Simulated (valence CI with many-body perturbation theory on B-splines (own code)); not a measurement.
E1 transitions of Rg95+

Level of theory: relativistic CI+MBPT: six valence electrons over a frozen Dirac-Fock core [Ne], a basis of 9 s, 9 p, 8 d, 6 f, 3 g, 1 h functions for each j, with the one-electron correlation potential Σ1 (screened to all orders), the two-electron term Σ2, the three-electron term Σ3, Breit, model QED; selected single and double excitations, second order for the rest, scaled by the run's own slope (own B-spline code, finite nucleus).

The last digits are not significant, and no measured levels were compared; by estimate large intervals hold to a few tenths of a per cent, small ones and those within an open d or f shell to about a per cent. Among the levels kept, up to 1700 cm⁻¹ of a level comes from second order outside the variational space, and about a tenth of that is noise between levels of different J, which matters for small intervals. The start configuration was taken from a lighter ion of the sequence.

Lines 101 to 150 of 176 in falling wavelength, among levels below 3693.5 eV, chosen from the strongest by gf and those to the six lowest levels. Wavelengths and rates use the calculated energies. Electric multipoles are in the length gauge with retardation, E1 and E2 with the static RPA response of the core. Weak lines are less certain than strong ones. Lines between different terms over intervals too small for the method are left out, as are lines whose strength nearly cancels. The highest levels of a list are the least certain.

Levels are named by their leading jj configuration (3d3/2^4 stands for four electrons in 3d with j = 3/2), which in mixed levels can hold well under half, so a name can repeat and another be missing. Letters in brackets count levels of one name in rising energy.

| λ vac (Å) | Upper | Lower | A (s⁻¹) | log gf | Branch % |
| --- | --- | --- | --- | --- | --- |
| 13.07 | (3s^2 3p1/2^2 3d5/2^2) J=2 | (3s^2 3p1/2^2 3p3/2 3d5/2) J=3 | 8.53e+11 | -0.96 | 12.5 |
| 13.03 | (3s^2 3p1/2^2 3d3/2 3d5/2) J=3 | (3s^2 3p1/2^2 3p3/2 3d3/2) J=2 | 2.56e+12 | -0.34 | 80.6 |
| 13.00 | (3s^2 3p1/2^2 3d3/2 3d5/2) J=2 | (3s^2 3p1/2^2 3p3/2 3d3/2) J=1 | 2.02e+12 | -0.59 | 59.9 |
| 12.99 | (3s^2 3p1/2^2 3p3/2 3d5/2) J=1 | (3s^2 3p1/2^2 3p3/2^2) J=0 | 3.20e+12 | -0.61 | 89.5 |
| 12.98 | (3s^2 3p1/2^2 3d3/2 3d5/2) J=2 | (3s^2 3p1/2^2 3p3/2 3d3/2) J=3 | 9.39e+10 | -1.93 | 2.8 |
| 12.92 | (3s^2 3p1/2^2 3d3/2 3d5/2) J=4 | (3s^2 3p1/2^2 3p3/2 3d3/2) J=3 | 3.35e+12 | -0.12 | 98.4 |
| 12.86 | (3s^2 3p1/2^2 3d3/2 3d5/2) J=1 | (3s^2 3p1/2^2 3p3/2 3d3/2) J=0 | 1.70e+12 | -0.90 | 48.6 |
| 12.85 | (3s^2 3p1/2^2 3d3/2 3d5/2) J=1 | (3s^2 3p1/2^2 3p3/2 3d3/2) J=1 | 1.56e+12 | -0.94 | 44.5 |
| 12.82 | (3s^2 3p1/2^2 3p3/2 3d5/2) J=3 | (3s^2 3p1/2^2 3p3/2^2) J=2 | 5.51e+12 | -0.02 | 100.0 |
| 12.79 | (3s^2 3p1/2^2 3d3/2 3d5/2) J=2 | (3s^2 3p1/2^2 3p3/2 3d3/2) J=2 | 1.22e+12 | -0.82 | 36.3 |
| 12.76 | (3s^2 3p1/2^2 3d5/2^2) J=0 | (3s^2 3p1/2^2 3p3/2 3d5/2) J=1 | 7.38e+12 | -0.74 | 100.0 |
| 12.71 | (3s^2 3p1/2^2 3d5/2^2) J=4 | (3s^2 3p1/2^2 3p3/2 3d5/2) J=4 | 1.71e+12 | -0.43 | 27.3 |
| 12.70 | (3s^2 3p1/2^2 3d5/2^2) J=2 | (3s^2 3p1/2^2 3p3/2 3d5/2) J=2 | 4.28e+12 | -0.29 | 62.6 |
| 12.64 | (3s^2 3p1/2^2 3d3/2 3d5/2) J=1 | (3s^2 3p1/2^2 3p3/2 3d3/2) J=2 | 2.00e+11 | -1.84 | 5.7 |
| 12.54 | (3s^2 3p1/2^2 3p3/2 3d5/2) J=1 | (3s^2 3p1/2^2 3p3/2^2) J=2 | 3.75e+11 | -1.58 | 10.5 |
| 8.362 | (3s^2 3p1/2^2 3d5/2^2) J=4 | (3s^2 3p1/2^2 3p3/2 3d3/2) J=3 | 6.26e+09 | -3.23 | 0.1 |
| 8.270 | (3s^2 3p1/2^2 3d5/2^2) J=2 | (3s^2 3p1/2^2 3p3/2 3d3/2) J=1 | 7.21e+09 | -3.43 | 0.1 |
| 8.263 | (3s^2 3p1/2^2 3d5/2^2) J=2 | (3s^2 3p1/2^2 3p3/2 3d3/2) J=3 | 1.56e+09 | -4.10 | 0.0 |
| 8.184 | (3s^2 3p1/2^2 3d5/2^2) J=2 | (3s^2 3p1/2^2 3p3/2 3d3/2) J=2 | 2.56e+09 | -3.89 | 0.0 |
| 8.038 | (3s^2 3p1/2^2 3d5/2^2) J=0 | (3s^2 3p1/2^2 3p3/2 3d3/2) J=1 | 4.51e+08 | -5.36 | 0.0 |
| 5.190 | (3s^2 3p1/2 3p3/2^3) J=1 | (3s^2 3p1/2^2 3p3/2 3d3/2) J=0 | 9.88e+09 | -3.92 | 3.9 |
| 5.188 | (3s^2 3p1/2 3p3/2^3) J=1 | (3s^2 3p1/2^2 3p3/2 3d3/2) J=1 | 1.94e+10 | -3.63 | 7.7 |
| 5.160 | (3s^2 3p1/2 3p3/2^3) J=2 | (3s^2 3p1/2^2 3p3/2 3d3/2) J=1 | 6.49e+10 | -2.89 | 26.1 |
| 5.157 | (3s^2 3p1/2 3p3/2^3) J=2 | (3s^2 3p1/2^2 3p3/2 3d3/2) J=3 | 1.17e+08 | -5.63 | 0.0 |
| 5.154 | (3s^2 3p1/2 3p3/2^3) J=1 | (3s^2 3p1/2^2 3p3/2 3d3/2) J=2 | 8.04e+07 | -6.02 | 0.0 |
| 5.126 | (3s^2 3p1/2 3p3/2^3) J=2 | (3s^2 3p1/2^2 3p3/2 3d3/2) J=2 | 5.66e+10 | -2.95 | 22.8 |
| 4.789 | (3s 3p1/2^2 3p3/2^2 3d3/2) J=4 | (3s^2 3p1/2^2 3p3/2 3d5/2) J=3 | 3.06e+11 | -2.02 | 1.3 |
| 4.747 | (3s 3p1/2^2 3p3/2^2 3d3/2) J=3 | (3s^2 3p1/2^2 3p3/2 3d5/2) J=2 | 1.21e+11 | -2.54 | 0.5 |
| 4.726 | (3s 3p1/2^2 3p3/2^2 3d3/2) J=2 [b] | (3s^2 3p1/2^2 3p3/2 3d5/2) J=1 | 1.76e+11 | -2.53 | 0.4 |
| 3.977 | (3s 3p1/2^2 3p3/2^2 3d3/2) J=2 [a] | (3s^2 3p1/2^2 3p3/2 3d3/2) J=1 | 1.03e+13 | -0.92 | 67.7 |
| 3.975 | (3s 3p1/2^2 3p3/2^2 3d3/2) J=2 [a] | (3s^2 3p1/2^2 3p3/2 3d3/2) J=3 | 6.84e+10 | -3.09 | 0.5 |
| 3.971 | (3s 3p1/2^2 3p3/2^2 3d3/2) J=1 [a] | (3s^2 3p1/2^2 3p3/2 3d3/2) J=0 | 1.20e+13 | -1.07 | 57.4 |
| 3.969 | (3s 3p1/2^2 3p3/2^2 3d3/2) J=1 [a] | (3s^2 3p1/2^2 3p3/2 3d3/2) J=1 | 8.32e+12 | -1.23 | 40.0 |
| 3.957 | (3s 3p1/2^2 3p3/2^2 3d3/2) J=2 [a] | (3s^2 3p1/2^2 3p3/2 3d3/2) J=2 | 4.71e+12 | -1.26 | 31.1 |
| 3.954 | (3s 3p1/2^2 3p3/2^2 3d3/2) J=3 | (3s^2 3p1/2^2 3p3/2 3d3/2) J=3 | 1.14e+12 | -1.73 | 4.7 |
| 3.949 | (3s 3p1/2^2 3p3/2^2 3d3/2) J=1 [a] | (3s^2 3p1/2^2 3p3/2 3d3/2) J=2 | 4.07e+11 | -2.54 | 2.0 |
| 3.948 | (3s 3p1/2^2 3p3/2^2 3d3/2) J=4 | (3s^2 3p1/2^2 3p3/2 3d3/2) J=3 | 2.27e+13 | -0.32 | 98.1 |
| 3.946 | (3s^2 3p1/2 3p3/2^2 3d3/2) J=1 [a] | (3s^2 3p1/2^2 3p3/2^2) J=0 | 4.65e+12 | -1.49 | 33.2 |
| 3.936 | (3s 3p1/2^2 3p3/2^2 3d3/2) J=3 | (3s^2 3p1/2^2 3p3/2 3d3/2) J=2 | 2.26e+13 | -0.44 | 94.0 |
| 3.926 | (3s 3p1/2^2 3p3/2^3) J=2 | (3s^2 3p1/2^2 3p3/2^2) J=2 | 3.63e+13 | -0.38 | 99.7 |
| 3.923 | (3s 3p1/2^2 3p3/2^2 3d3/2) J=1 [b] | (3s^2 3p1/2^2 3p3/2 3d3/2) J=0 | 6.44e+11 | -2.35 | 2.0 |
| 3.922 | (3s 3p1/2^2 3p3/2^2 3d3/2) J=1 [b] | (3s^2 3p1/2^2 3p3/2 3d3/2) J=1 | 1.36e+12 | -2.02 | 4.3 |
| 3.917 | (3s^2 3p1/2 3p3/2 3d3/2^2) J=2 | (3s^2 3p1/2^2 3p3/2 3d3/2) J=1 | 3.27e+12 | -1.42 | 29.2 |
| 3.915 | (3s^2 3p1/2 3p3/2 3d3/2^2) J=2 | (3s^2 3p1/2^2 3p3/2 3d3/2) J=3 | 7.72e+11 | -2.05 | 6.9 |
| 3.913 | (3s^2 3p1/2 3p3/2^2 3d3/2) J=1 [b] | (3s^2 3p1/2^2 3p3/2^2) J=0 | 1.18e+13 | -1.09 | 42.9 |
| 3.904 | (3s^2 3p1/2 3p3/2^2 3d3/2) J=1 [a] | (3s^2 3p1/2^2 3p3/2^2) J=2 | 9.20e+12 | -1.20 | 65.6 |
| 3.902 | (3s 3p1/2^2 3p3/2^2 3d3/2) J=1 [b] | (3s^2 3p1/2^2 3p3/2 3d3/2) J=2 | 2.94e+13 | -0.70 | 92.9 |
| 3.901 | (3s^2 3p1/2 3p3/2 3d3/2^2) J=1 | (3s^2 3p1/2^2 3p3/2 3d3/2) J=0 | 3.66e+12 | -1.60 | 24.2 |
| 3.900 | (3s^2 3p1/2 3p3/2 3d3/2^2) J=1 | (3s^2 3p1/2^2 3p3/2 3d3/2) J=1 | 1.08e+12 | -2.13 | 7.2 |
| 3.897 | (3s 3p1/2^2 3p3/2^2 3d3/2) J=0 | (3s^2 3p1/2^2 3p3/2 3d3/2) J=1 | 3.63e+13 | -1.08 | 99.0 |

The calculation behind this took 6.8 min (wall time) on one thread of Intel Xeon at 2.3 GHz. The host was shared with other jobs.
